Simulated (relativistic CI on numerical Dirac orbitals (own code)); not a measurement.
Method of calculation: Dirac-Coulomb-Breit CI, separate exchange-only KLI orbitals for each configuration, model QED (radiative potential, 1s self-energy scaled to tabulated hydrogen-like ionisation energies), unscaled Slater integrals (own radial code, finite nucleus).

The strongest absorption lines from the ground level of an ion, among the configurations computed and to levels below about 3550 eV (vacuum wavelength in nm, gf): 0.47186 (0.13), 0.67555 (0.95), 1.1156 (2.1), 2.6113 (1.6), 4.2698 (0.045).

(1) Which ion is it?
A. Mt⁷³⁺
B. Mt⁷¹⁺
C. Mc⁷⁹⁺
D. Bk⁶¹⁺

Results:

(1) A. Mt⁷³⁺ has 36 electrons and the ground level 4s²4p⁶ ¹S0; the strongest line goes to 4s²4p⁵4d ³D°1. The pattern of lines fixes the number of electrons, and along that sequence the line energies rise steadily with the charge (about as its square where n changes within one kind of shell, about linearly where n is kept but much faster in heavy ions where fine structure, which grows about as Z⁴, sets the gap, and irregularly where shells cross), which fixes Z. Configurations outside the model, such as inner-shell arrays, can give stronger lines. At this charge energies of transitions that change n are usually good to better than 1 %, and those within a shell (Δn = 0) to a few per cent.

LS names give the leading component of a level, which can be under half, so a name can repeat, a term be missing and a line seem to break the LS rules.

The run behind this took 1.9 s of wall time on one thread of Arm Neoverse N1. The host was shared, so the time is rough.
